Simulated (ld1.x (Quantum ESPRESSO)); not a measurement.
# Building the ultrasoft potential for Hf (PBEsol, scalar-relativistic).

Input for ld1.x (Quantum ESPRESSO) 7.5:

```
&input
   title='Hf', zed=72., rel=1, dft='PBESOL', iswitch=3,
   config='[Xe] 4f14 5d2 6s0 6p0',
   nld=3, rlderiv=3.05, eminld=-6.0, emaxld=5.0, deld=0.02
 /
 &inputp
   pseudotype=3, tm=.true., lloc=-2, rcloc=2.20,
   nlcc=.false.,
   which_augfun='PSQ', rmatch_augfun_nc=.true.,
   file_pseudopw='Hf.UPF', file_wfcaegen='ae.wfc', file_wfcncgen='nc.wfc', file_beta='beta', file_chi='chi', file_wfcusgen='us.wfc'
 /
6
6S  1  0   0.00   0.00  1.85  2.50  0.0
6S  1  0   0.00  -0.55  1.85  2.50  0.0
5P  2  1   6.00   0.00  2.10  2.65  0.0
6P  3  1   0.00   0.00  2.10  2.65  0.0
5D  3  2   2.00   0.00  2.35  2.80  0.0
5D  3  2   0.00   0.25  2.35  2.80  0.0
 &test
   configts(1)='5p6 5d2 6s0 6p0'
 /
```

Command:

```bash
ld1.x < Hf.in > Hf.out
```

Resulting log (shortened: banner, matrices, multipoles, cross overlaps and the repeated all-electron block are left out):

```
Program LD1 v.7.5
     --------------------------- All-electron run ----------------------------

     Hf
     scalar relativistic calculation

     atomic number is 72.00
     dft =PBESOL   lsd =0 sic =0 latt =0  beta=0.20 tr2=1.0E-14
     Exchange-correlation= PBESOL
                           (   1   4  10   8   0   0   0)
     mesh =1271 r(mesh) =  99.31870 a.u. xmin = -7.00 dx = 0.01250
     1 Ry =  13.60569312 eV, c = 137.03599908

     n l     nl                  e(Ry)          e(Ha)          e(eV)
     1 0     1S 1( 2.00)     -4797.9113     -2398.9557    -65278.9091
     2 0     2S 1( 2.00)      -821.4720      -410.7360    -11176.6965
     2 1     2P 1( 6.00)      -721.4854      -360.7427     -9816.3085
     3 0     3S 1( 2.00)      -188.0132       -94.0066     -2558.0502
     3 1     3P 1( 6.00)      -158.1487       -79.0743     -2151.7221
     4 0     4S 1( 2.00)       -38.7406       -19.3703      -527.0927
     4 1     4P 1( 6.00)       -28.9429       -14.4715      -393.7888
     3 2     3D 1(10.00)      -122.7990       -61.3995     -1670.7659
     5 0     5S 1( 2.00)        -6.0351        -3.0175       -82.1113
     5 1     5P 1( 6.00)        -3.7224        -1.8612       -50.6454
     4 2     4D 1(10.00)       -16.2871        -8.1435      -221.5966
     4 3     4F 1(14.00)        -2.3472        -1.1736       -31.9347
     5 2     5D 1( 2.00)        -1.2269        -0.6135       -16.6932
     6 0     6S 1( 0.00)        -1.2784        -0.6392       -17.3938
     6 1     6P 1( 0.00)        -0.8710        -0.4355       -11.8500

     final scf error:  1.1E-15 reached in  27 iterations

     Etot =  -30145.698005 Ry,  -15072.849003 Ha, -410153.116035 eV

     Ekin =   33032.223400 Ry,   16516.111700 Ha,  449426.294752 eV
     Encl =  -74305.794279 Ry,  -37152.897140 Ha,-1010981.834225 eV
     Eh   =   11733.225581 Ry,    5866.612790 Ha,  159638.666594 eV
     Exc  =    -605.352706 Ry,    -302.676353 Ha,   -8236.243156 eV

     normalization and overlap integrals

     s(1S/1S) =  1.000000  <r> =   0.0190  <r2> =    0.0005  r(max) =   0.0120
     s(2S/2S) =  1.000000  <r> =   0.0804  <r2> =    0.0076  r(max) =   0.0679
     s(2P/2P) =  1.000000  <r> =   0.0717  <r2> =    0.0063  r(max) =   0.0556
     s(3S/3S) =  1.000000  <r> =   0.2087  <r2> =    0.0498  r(max) =   0.1917
     s(3P/3P) =  1.000000  <r> =   0.2086  <r2> =    0.0504  r(max) =   0.1893
     s(4S/4S) =  1.000000  <r> =   0.4683  <r2> =    0.2477  r(max) =   0.4375
     s(4P/4P) =  1.000000  <r> =   0.4978  <r2> =    0.2820  r(max) =   0.4599
     s(3D/3D) =  1.000000  <r> =   0.1890  <r2> =    0.0419  r(max) =   0.1550
     s(5S/5S) =  1.000000  <r> =   1.1346  <r2> =    1.4487  r(max) =   1.0109
     s(5P/5P) =  1.000000  <r> =   1.3380  <r2> =    2.0331  r(max) =   1.1599
     s(4D/4D) =  1.000000  <r> =   0.5353  <r2> =    0.3325  r(max) =   0.4716
     s(4F/4F) =  1.000000  <r> =   0.6765  <r2> =    0.5924  r(max) =   0.4542
     s(5D/5D) =  1.000000  <r> =   2.1050  <r2> =    5.2235  r(max) =   1.6460
     s(6S/6S) =  1.000000  <r> =   2.9904  <r2> =   10.0226  r(max) =   2.6468
     s(6P/6P) =  1.000000  <r> =   3.7616  <r2> =   15.8696  r(max) =   3.3563

     ------------------------ End of All-electron run ------------------------

     --------------------- Generating US pseudopotential ---------------------

      Generating local potential from pseudized AE potential:
      Matching radius rcloc =   2.2000
      Enforcing V''(0)=0 (lloc=-2)

      Local pseudo, rcloc= 2.222 Estimated cut-off energy=     6.36 Ry
      Wfc-us  6S rcutus= 2.518  Estimated cut-off energy=     6.82 Ry
      Wfc-us  6S rcutus= 2.518  Estimated cut-off energy=     7.78 Ry
      Wfc-us  5P rcutus= 2.647  Estimated cut-off energy=    12.70 Ry
      Wfc-us  6P rcutus= 2.647  Estimated cut-off energy=     9.88 Ry
      Wfc-us  5D rcutus= 2.782  Estimated cut-off energy=    15.15 Ry
      Wfc-us  5D rcutus= 2.782  Estimated cut-off energy=    27.35 Ry

      Problem with multipole  5  2:  5  2 l3=  4      0.0000115

     Q pseudized with Bessel functions
     Expected ecutrho=      80.3564 due to l1=  0   l2=  2

     ------------------- End of pseudopotential generation -------------------

     Computing logarithmic derivative in   3.05599
     Computing logarithmic derivative in   3.05599
     Computing the partial wave expansion
     R is outside the sphere for l=    0 j= 0.00
     R is outside the sphere for l=    0 j= 0.00
     R is outside the sphere for l=    1 j= 0.00
     R is outside the sphere for l=    1 j= 0.00
     R is outside the sphere for l=    2 j= 0.00
     R is outside the sphere for l=    2 j= 0.00

     ---------------------- Testing the pseudopotential ----------------------

     Hf
     scalar relativistic calculation

     atomic number is 72.00   valence charge is 10.00
     dft =PBESOL   lsd =0 sic =0 latt =0  beta=0.20 tr2=1.0E-14
     mesh =1271 r(mesh) =  99.31870 xmin = -7.00 dx = 0.01250

     n l     nl             e AE (Ry)        e PS (Ry)    De AE-PS (Ry)
     2 1     5P   1( 6.00)       -3.72237       -3.72237       -0.00000
     3 2     5D   1( 2.00)       -1.22693       -1.22693        0.00000
     1 0     6S   1( 0.00)       -1.27842       -1.27842        0.00000
     3 1     6P   1( 0.00)       -0.87096       -0.87096       -0.00000

     eps = 1.3E-15  iter =  3

     Etot =  -30145.698005 Ry,  -15072.849003 Ha, -410153.116035 eV
     Etotps =   -60.916551 Ry,     -30.458275 Ha,    -828.811895 eV

     Ekin =      10.177672 Ry,       5.088836 Ha,     138.474283 eV
     Encl =    -100.879734 Ry,     -50.439867 Ha,   -1372.538704 eV
     Ehrt =      38.402931 Ry,      19.201466 Ha,     522.498498 eV
     Ecxc =      -7.496615 Ry,      -3.748308 Ha,    -101.996644 eV
     Epseu=      -1.120805 Ry,      -0.560402 Ha,     -15.249328 eV

     ---------------------- End of pseudopotential test ----------------------
```

Generation and configuration tests took about 1.6 s on one core of a shared server CPU.

Transferability test of the new file with ld1.x, input:

```
&input
   title='Hf', zed=72., rel=1, dft='PBESOL', iswitch=2,
   config='[Xe] 4f14 5d2 6s0 6p0'
 /
 &test
   file_pseudo='Hf.UPF', nconf=8,
   configts(1)='5p6 5d2 6s0 6p0',
   configts(2)='5p6 5d2 6s2 6p0',
   configts(3)='5p6 5d2 6s1 6p0',
   configts(4)='5p6 5d1 6s0 6p0',
   configts(5)='5p6 5d3 6s0 6p0',
   configts(6)='5p6 5d1 6s2 6p0',
   configts(7)='5p5 5d2 6s2 6p0',
   configts(8)='5p6 5d2 6s1.5 6p0'
 /
```

```bash
ld1.x < Hf.test.in > Hf.test.out
```

Pseudopotential blocks of its output, shortened (energy terms left out):

```
     ---------------------- Testing the pseudopotential ----------------------

     n l     nl             e AE (Ry)        e PS (Ry)    De AE-PS (Ry)
     2 1     5P   1( 6.00)       -3.72237       -3.72237       -0.00000
     3 2     5D   1( 2.00)       -1.22693       -1.22693        0.00000
     1 0     6S   1( 0.00)       -1.27842       -1.27842        0.00000
     3 1     6P   1( 0.00)       -0.87096       -0.87096       -0.00000

     eps = 1.2E-15  iter =  3

     Etot =  -30145.698005 Ry,  -15072.849003 Ha, -410153.116035 eV
     Etotps =   -60.916551 Ry,     -30.458275 Ha,    -828.811895 eV

     ---------------------- End of pseudopotential test ----------------------
```

The test run then stopped with an error in chargeps: “negative rho”.
